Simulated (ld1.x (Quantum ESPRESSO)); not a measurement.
## holmium (Ho): TM semilocal pseudisation with PBE, scalar-relativistic reference atom.

```
Element                 : holmium
Generator               : ld1.x (Quantum ESPRESSO) 7.5
Type                    : norm-conserving Troullier–Martins (semilocal form)
Functional              : PBE
Relativity              : scalar-relativistic
Frozen core             : [Kr]
Valence charge          : 31
Reference configuration : 4d10 4f11 5s2 5p6 5d1 6s1 6p0
Partial waves           : 5p (bound): rc 1.75 bohr; 4d (bound): rc 0.70 bohr; 4f (bound): rc 1.10 bohr; 5s (bound): rc 1.70 bohr
Local potential         : the s channel
Core correction         : a·sin(br)/r model core inside 0.35 bohr
```

Occupied shells without a wave of their own: 5d, 6s. They enter only through the test configuration that unscreens the potential, and ld1.x also counts them in the model core charge.

All-electron outer shells of the reference configuration (PBE, scalar-relativistic, ld1.x):

```
shell  level (eV)  outermost node (bohr)  outermost maximum (bohr)
   4s     -408.99                   0.27                      0.48
   4p     -302.45                   0.27                      0.51
   4d     -158.59                   0.25                      0.52
   5s      -49.72                   0.61                      1.14
   5p      -25.27                   0.66                      1.29
   6s       -3.66                   1.55                      3.47
   4f       -2.56                      –                      0.53
   6p       -1.17                   1.91                      4.99
   5d       -0.84                   0.75                      2.19
```

Results:

```json
{"Ghost test": "no extra level below or beside the all-electron valence levels (p, d, f, s tested); the semilocal form is local in each channel, so this says nothing of the separable form that plane-wave codes build from it (spherical-Bessel basis up to 400 Ry, 20 bohr box)", "Configuration tests": "2 of 7 tests not solved or not reliable; not counted: 4d10 4f11 5s2 5p6 5d0 6s0 6p1 (solver errors, printed error -8.8 eV); 4d10 4f12 5s2 5p6 5d0 6s0 6p0 (pseudo-atom not self-consistent, printed error -8213 eV)"}
```

ld1.x takes every shell without a wave as core, so the model core holds the 5d, 6s electrons as well and exchange and correlation see them twice. This cancels in the reference configuration, but the file is broken for other ones, and its errors say nothing about a proper core correction.

Generation and tests took about 3.9 s on one core of a shared server CPU.
